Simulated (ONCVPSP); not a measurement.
**Ac (Z = 89): excitation energies, all-electron against ONCV**

* Element: Ac (Z = 89)
* Generator: ONCVPSP 4.0.1
* Type: optimised norm-conserving Vanderbilt (ONCV)
* Functional: PW91
* Relativity: fully relativistic
* Frozen core: [Xe] 4f14 5d10
* Valence charge: 11
* Reference configuration: 6s2 6p6 6d1 (charge +2)
* Partial waves: 6s: rc 2.45 bohr, ncon 4, nbas 7, qcut 6 1/bohr, 1 projector; 6p: rc 3.30 bohr, ncon 4, nbas 9, qcut 4.8 1/bohr, 2 projectors, debl 2.8 Ha; 6d: rc 3.10 bohr, ncon 4, nbas 9, qcut 3.6 1/bohr, 2 projectors, debl 3.8 Ha; f scattering state at 0.17 Ha: rc 2.85 bohr, ncon 4, nbas 8, qcut 3.8 1/bohr, 3 projectors, debl 3.5 Ha
* Local potential: polynomial inside 2.35 bohr (lpopt 2, dvloc0 6 Ha)
* Core correction: none

Open shells are filled in proportion to 2j + 1.

In the p channel the program set the typed energies aside and used -1.129, 0.050 Ha (j = l + 1/2; the other j can differ). In the f channel the program set the typed energies aside and used -0.436, 3.064, 6.564 Ha (j = l + 1/2; the other j can differ).

Energies are relative to the spin-unpolarised reference configuration 6s2 6p6 6d1; without spin polarisation the order of configurations can differ from experiment.

| valence configuration | charge | ΔE all-electron (eV) | error AE − PS (meV) |
| --- | --- | --- | --- |
| 6s2 6p6 6d1 7s2 | 0 | -17.573 | -808 |
| 6s2 6p6 6d1 7s1 | +1 | -11.268 | -528 |
| 6s2 6p6 6d0 | +3 | 17.097 | +1.6 |
| 6s2 6p5 6d1 7s2 | +1 | 7.306 | -1431 |

Note: ghosts flagged at negative energy: f7/2 at -402.8 eV, f5/2 at -415.2 eV; GHOST(+) flagged for f7/2 at 177.9 eV, f5/2 at 179.3 eV. A true bound ghost makes a file unfit for plane-wave use.

Timing: the ONCVPSP run behind this took 10 s of wall time on one thread (processor not recorded).
